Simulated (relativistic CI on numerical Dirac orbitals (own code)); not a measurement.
## Lr4+: 5f valence photoemission

Computed with this model: Dirac-Coulomb-Breit CI, separate exchange-only KLI orbitals for each configuration, a model potential for QED, valence Slater integrals scaled by 0.8, multiplet model of photoemission in the sudden approximation; configurations [Rn] 5f13 → [Rn] 5f12; 300 K; Lorentzian 0.2 eV and Gaussian 0.3 eV FWHM. Energies are those of the free ion, without screening or charge transfer. The energies are binding energies and can lie tens of eV above those of solids. S is read from ⟨S²⟩ = S(S + 1).

Field parameters in Wybourne normalisation; cubic f-shell fields have B⁴₄ = √(5/14) B⁴₀ and B⁶₄ = −√(7/2) B⁶₀. The field is a parameter set, without covalency.

free ion: ground-state S = 0.50, centroid 61.18 eV. Peaks (eV, height): 59.0 (100), 59.5 (77), 61.0 (40), 61.5 (48), 62.1 (59), 63.5 (27), 64.1 (53).

D4h, B20 = -4500, B40 = 5080, B44 = -120, B60 = 1070, B64 = 2590 cm⁻¹: ground-state S = 0.50, centroid 61.20 eV. Peaks (eV, height): 59.2 (100), 59.7 (55), 61.6 (48), 62.2 (48), 63.8 (43).

C2v, B20 = -2060, B22 = -250, B40 = -250, B42 = -630, B44 = -1930, B60 = 1650, B62 = 450, B64 = -650, B66 = 1240 cm⁻¹: ground-state S = 0.50, centroid 61.18 eV. Peaks (eV, height): 59.1 (100), 59.5 (68), 61.0 (37), 61.6 (46), 62.1 (56), 64.0 (48).

Oh, B40 = -2900, B60 = 930 cm⁻¹: ground-state S = 0.50, centroid 61.18 eV. Peaks (eV, height): 59.1 (100), 61.0 (34), 61.6 (48), 62.1 (47), 63.6 (22), 64.1 (45).

D3d, B20 = -580, B40 = -1780, B43 = 1790, B60 = -1500, B63 = 1820, B66 = 920 cm⁻¹: ground-state S = 0.50, centroid 61.18 eV. Peaks (eV, height): 59.1 (100), 59.5 (68), 61.0 (37), 61.6 (47), 62.1 (54), 63.6 (24), 64.1 (49).

Strongest unbroadened transitions for D3d, B20 = -580, B40 = -1780, B43 = 1790, B60 = -1500, B63 = 1820, B66 = 920 cm⁻¹:

```
Energy (eV)  Relative strength
      59.03               46.6
      59.04               84.4
      59.05               94.3
      59.07               37.3
      59.11               70.9
      59.12               52.7
      59.50              100.0
      59.55               51.7
      59.56               33.1
      59.60               47.5
      60.97               89.6
      61.52               63.0
      61.58               72.1
      62.06               60.7
      62.20               61.4
      63.56               36.3
      64.06               56.1
      64.07               75.6
```
